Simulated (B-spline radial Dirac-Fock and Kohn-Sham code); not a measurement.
**Diagram lines of Ra³⁸⁺**

System: Ra³⁸⁺, [Kr] 4d10 4f4.

Input file task.json (cfg lists n, l and occupation; rrms is the nuclear radius in fm):

```json
{"items": [{
  "Z": 88,
  "q": 38,
  "cfg": [[1, 0, 2], [2, 0, 2], [2, 1, 6], [3, 0, 2], [3, 1, 6], [3, 2, 10], [4, 0, 2], [4, 1, 6], [4, 2, 10], [4, 3, 4]],
  "A": 226,
  "rrms": 5.7211,
  "do": ["binding"]
}]}
```

Launch: `python xray_run.py task.json out`

Level of theory: multi-electron Dirac-Fock with separately optimised hole states, Breit and Lamb-shift corrections added in first order; a B-spline atomic structure program. A line energy is the difference of two single-hole energies; the list is a selection of electric-dipole transitions between resolved j subshells. Correlation energy is missing from these numbers.

| line | energy (keV) | wavelength (Å) |
| --- | --- | --- |
| Kβ2' | 103.216 | 0.12012 |
| Kβ2'' | 103.011 | 0.12036 |
| Kβ1 | 100.150 | 0.12380 |
| Kβ3 | 99.444 | 0.12468 |
| Kα1 | 88.468 | 0.14015 |
| Kα2 | 85.428 | 0.14513 |
| Lγ3 | 18.542 | 0.66866 |
| Lγ2 | 18.337 | 0.67616 |
| Lγ1 | 18.032 | 0.68757 |
| Lγ5 | 17.430 | 0.71131 |
| Lβ3 | 15.476 | 0.80113 |
| Lβ1 | 15.255 | 0.81274 |

Values without a named source are computed, but for edge energies of neutral atoms, which are taken from tables.
